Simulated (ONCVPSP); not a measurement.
Cutoff test, astatine, ONCV

```json
{
 "Element": "At (Z = 85)",
 "Generator": "ONCVPSP 4.0.1",
 "Type": "optimised norm-conserving Vanderbilt (ONCV)",
 "Functional": "LDA (Perdew-Zunger)",
 "Relativity": "fully relativistic",
 "Frozen core": "[Kr] 4d10 4f14",
 "Valence charge": "25",
 "Reference configuration": "5s2 5p6 5d10 6s2 6p3 (charge +2)",
 "Partial waves": "5s+6s: rc 1.30 bohr, ncon 3, nbas 7, qcut 11.7 1/bohr, 2 projectors; 5p+6p: rc 1.70 bohr, ncon 4, nbas 7, qcut 10.3 1/bohr, 2 projectors; 5d: rc 1.75 bohr, ncon 4, nbas 9, qcut 7.6 1/bohr, 1 projector; f scattering state at 0.43 Ha: rc 1.60 bohr, ncon 4, nbas 7, qcut 6.1 1/bohr, 3 projectors, debl 1.7 Ha",
 "Local potential": "polynomial inside 1.15 bohr (lpopt 3, dvloc0 0 Ha)",
 "Core correction": "Teter function fitted to the true core (icmod 2), fcfact 0.45"
}
```

Open shells are filled in proportion to 2j + 1.

Q: For each optimised wave give the share of its norm inside rc, the residual kinetic energy above qcut (Ha) and the cutoffs (Ha) for errors of 10, 1, 0.1 and 0.01 mHa per electron.

A:

```tsv
wave	norm inside rc	residual KE	10 mHa	1 mHa	0.1 mHa	0.01 mHa
5s	0.967	1.5e-07	38.4	47.0	54.0	59.6
6s	0.138	1.1e-07	35.5	45.3	52.9	58.9
5p j=3/2	0.984	3.2e-08	16.3	20.0	31.6	40.0
6p j=3/2	0.159	2.8e-08	13.9	18.1	34.1	41.5
5p j=1/2	0.994	1.7e-08	21.6	26.9	31.5	35.1
6p j=1/2	0.252	2.1e-08	18.1	22.8	26.6	36.1
5d j=5/2	0.918	5.7e-05	20.7	24.7	27.9	74.1
5d j=3/2	0.933	8.0e-05	21.2	25.1	29.0	91.3
f projector 1 j=7/2	0.168	1.2e-02	19.3	62.1	77.7	99.0
f projector 2 j=7/2	0.102	3.0e-02	21.6	37.5	76.6	108.2
f projector 3 j=7/2	0.063	6.0e-02	25.2	74.6	119.7	136.2
f projector 1 j=5/2	0.223	1.1e-02	19.1	61.8	77.4	99.2
f projector 2 j=5/2	0.102	3.5e-02	22.1	38.5	67.4	101.9
f projector 3 j=5/2	0.064	6.8e-02	24.7	43.6	102.5	126.0
```

The occupied waves need 47 Ha and 54 Ha for 1 and 0.1 mHa.

Timing: the ONCVPSP run behind this took 10 s (wall time) on one thread (processor not recorded).
